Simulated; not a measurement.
All-electron atom: Br III in [Ar] 3d10 4s2 4p3.

Method: Dirac Kohn-Sham, LDA (Slater exchange, Perdew-Wang correlation), spin-unpolarised, spherical densities, point nucleus; open shells fill j = l - 1/2 first; computed with a radial shooting solver on a logarithmic mesh with Libxc functionals.

Energy parts (Ry):
part                        energy
total                  -5204.01507
kinetic                 5334.77419
electron-nucleus      -12519.78521
Hartree                 2157.26334
exchange-correlation    -176.26739

Orbitals (lengths in bohr, moments of r in powers of bohr; <r^-3> diverges for s and p1/2; r(max) is where P^2 peaks):
| orbital | occ. | eigenvalue (Ry) | <r^-3> | r(max) | <1/r> | <r> | small-component weight |
|---|---|---|---|---|---|---|---|
| 1s1/2 | 2 | -978.6842 | - | 0.02795 | 35.61 | 0.04280 | 1.61e-02 |
| 2s1/2 | 2 | -128.9062 | - | 0.1595 | 7.943 | 0.1896 | 3.17e-03 |
| 2p1/2 | 2 | -116.3703 | - | 0.1252 | 7.918 | 0.1629 | 3.17e-03 |
| 2p3/2 | 4 | -112.8853 | 1297 | 0.1285 | 7.658 | 0.1668 | 3.10e-03 |
| 3s1/2 | 2 | -19.18768 | - | 0.4847 | 2.603 | 0.5523 | 7.65e-04 |
| 3p1/2 | 2 | -14.82694 | - | 0.4754 | 2.489 | 0.5574 | 7.16e-04 |
| 3p3/2 | 4 | -14.32344 | 189.0 | 0.4842 | 2.426 | 0.5680 | 6.95e-04 |
| 3d3/2 | 4 | -6.72718 | 23.93 | 0.4278 | 2.166 | 0.5869 | 5.75e-04 |
| 3d5/2 | 6 | -6.64705 | 23.14 | 0.4306 | 2.149 | 0.5910 | 5.69e-04 |
| 4s1/2 | 2 | -3.08409 | - | 1.385 | 0.8402 | 1.588 | 1.28e-04 |
| 4p1/2 | 2 | -2.11616 | - | 1.558 | 0.7199 | 1.830 | 9.77e-05 |
| 4p3/2 | 1 | -2.06740 | 18.41 | 1.586 | 0.7060 | 1.861 | 9.49e-05 |

The highest occupied level is 4p3/2 at -28.128 eV. The density falls to 0.001 e/bohr^3 at r = 3.53 bohr. Summed over all electrons, <r^2> = 24.92 bohr^2, which gives a Langevin (diamagnetic) susceptibility term of -19.7 x 10^-6 cm^3/mol.

Run on one thread of a shared host, so times are rough (Arm Neoverse N1): 0.14 s of CPU time, 0.14 s wall, 14 iterations on 2486 mesh points.
